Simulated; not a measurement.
A set of 12 reactions (ligand exchange), with CCSD(T)/CBS values in kJ/mol:

| reaction | ΔE |
| --- | --- |
| `C#CC([SiH3])[SiH3]` + `[OH][GaH2]` → `[SiH3][O][GaH2]` + `C#CC[SiH3]` | -94.9 |
| `[NH2][AlH][O][SiH2][SiH3]` + `BS` → `B[S][AlH][NH2]` + `O[SiH2][SiH3]` | 62.8 |
| `C=CCS[SiH3]` + `[CH3][Ge][OH]` → `[CH3][Ge][O][SiH3]` + `C=CCS` | -36.9 |
| `FC(F)(F)COBCl` + `OCS` → `SCOBCl` + `OCC(F)(F)F` | -13.3 |
| `[NH2][AlH][O][SiH2][SiH3]` + HBr → `[SiH3][SiH2]Br` + `[NH2][AlH][OH]` | 11.1 |
| `FB(S)Cl` + HCl → `SB(Cl)Cl` + H–F | 47.3 |
| `[GeH3][SiH2][GeH3]` + `NC(=O)S` → `O=C(S)[NH][GeH3]` + `[SiH3][GeH3]` | -3.3 |
| `FB(F)C1CO1` + `N[SiH3]` → `FB(F)N[SiH3]` + `C1CO1` | -106.2 |
| `Cl[SiH2][SnH3]` + `F[Si](F)(S)Cl` → `F[Si](F)(Cl)S[SiH2]Cl` + `[SnH4]` | -38.1 |
| `[F][Ge]([F])([F])[Br]` + HI → `[F][Ge]([F])([F])[I]` + HBr | -5.2 |
| `BCSBO` + CH₃NH₂ → `CNBO` + `BCS` | -17.3 |
| `BCSBO` + `[NH2][Al]([F])[SH]` → `B[NH][Al]([F])[SH]` + `CSBO` | -92.1 |

Program: an electronic-structure code. Geometries: PBE0-D4/def2-TZVP. ΔE: electronic, gas phase. CCSD(T)/CBS adds triple-zeta CCSD(T) − MP2 to the extrapolated MP2 energy (def2 sets, frozen cores). This one scheme is used for every species. Functionals use def2-TZVPP. B3LYP here is the variant with VWN-RPA as its local correlation; programs differ in this. Elements past krypton have def2 core potentials. For Br, Ga, Ge, I, Sn outer-core shells are correlated without core-valence functions, which leaves a few kJ/mol of doubt a bond. Scalar relativity is left out up to krypton. Each species was taken in one conformer, which may not be the lowest. Close contacts that the SMILES don't draw, and that count in the energies: S···B 2.14 Å in `BCSBO`; H···Al 2.02 Å in `B[NH][Al]([F])[SH]`.

(1) Give the mean, mean absolute and largest difference (level minus CCSD(T)/CBS, kJ/mol) for: PBE-D4, r2SCAN-D4, B3LYP-D4, ωB97X-V, ωB97M-V, B2PLYP, r2SCAN, PBE0, B3LYP, HF/def2-TZVPP, MP2/def2-TZVPP, CCSD/def2-TZVPP, SCS-MP2/def2-QZVPP, CCSD/CBS(def2). (Estimate.)

The largest T1 diagnostic in the set is 0.015, for `NC(=O)S` (customary mark 0.02).

CCSD(T)/CBS is a level of theory with its own doubt, and the functionals carry their triple-zeta basis error, so these figures describe this set and don't rank the functionals.

## Answers

(1) The calculation gave: 
```json
{"level": "PBE-D4", "mean": "4.8", "mean absolute": "7.8", "largest": "16.9"}
{"level": "r2SCAN-D4", "mean": "2.3", "mean absolute": "3.4", "largest": "7.9"}
{"level": "B3LYP-D4", "mean": "0.2", "mean absolute": "4.1", "largest": "-8.9"}
{"level": "ωB97X-V", "mean": "-0.1", "mean absolute": "3.0", "largest": "9.3"}
{"level": "ωB97M-V", "mean": "0.3", "mean absolute": "2.4", "largest": "8.5"}
{"level": "B2PLYP", "mean": "-0.9", "mean absolute": "4.3", "largest": "9.7"}
{"level": "r2SCAN", "mean": "2.0", "mean absolute": "3.1", "largest": "8.7"}
{"level": "PBE0", "mean": "2.0", "mean absolute": "4.7", "largest": "13.1"}
{"level": "B3LYP", "mean": "-0.7", "mean absolute": "6.5", "largest": "-16.1"}
{"level": "HF/def2-TZVPP", "mean": "-8.1", "mean absolute": "17.4", "largest": "-47.5"}
{"level": "MP2/def2-TZVPP", "mean": "-0.6", "mean absolute": "3.3", "largest": "-8.6"}
{"level": "CCSD/def2-TZVPP", "mean": "-0.7", "mean absolute": "5.5", "largest": "-10.5"}
{"level": "SCS-MP2/def2-QZVPP", "mean": "-2.3", "mean absolute": "3.6", "largest": "-9.9"}
{"level": "CCSD/CBS(def2)", "mean": "-1.2", "mean absolute": "3.0", "largest": "-10.2"}
```

Wall times of runs on species here (2 to 13 atoms): PBE-D4/def2-TZVPP single point (45 runs), 0.2 to 6.5 s each on 2 to 4 threads, plus one NVIDIA H100 GPU for 2 of the runs; B3LYP-D4/def2-TZVPP single point (45 runs), 0.25 to 10 s each on 2 to 4 threads, plus one NVIDIA H100 GPU for 2 of the runs; CCSD(T)/def2-QZVPP single point (10 runs), 0.75 to 49 s each on 2 to 4 threads, plus one NVIDIA H100 GPU for 4 of the runs; wB97M-V/def2-TZVPP single point (45 runs), 0.55 to 19 s each on 2 to 4 threads, plus one NVIDIA H100 GPU for 2 of the runs; PBE0-D4/def2-TZVP relaxation (45 runs), 0.65 to 80 s each on 2 to 4 threads, plus one NVIDIA H100 GPU for 2 of the runs; PBE0-D4/def2-TZVP vibrational analysis (38 runs), 1.2 s to 7.9 min each on 2 to 4 threads. They ran on various AMD EPYC, Arm Neoverse and Intel Xeon processors (where recorded). Some hosts and some GPUs were shared with other jobs. The program was a development build.
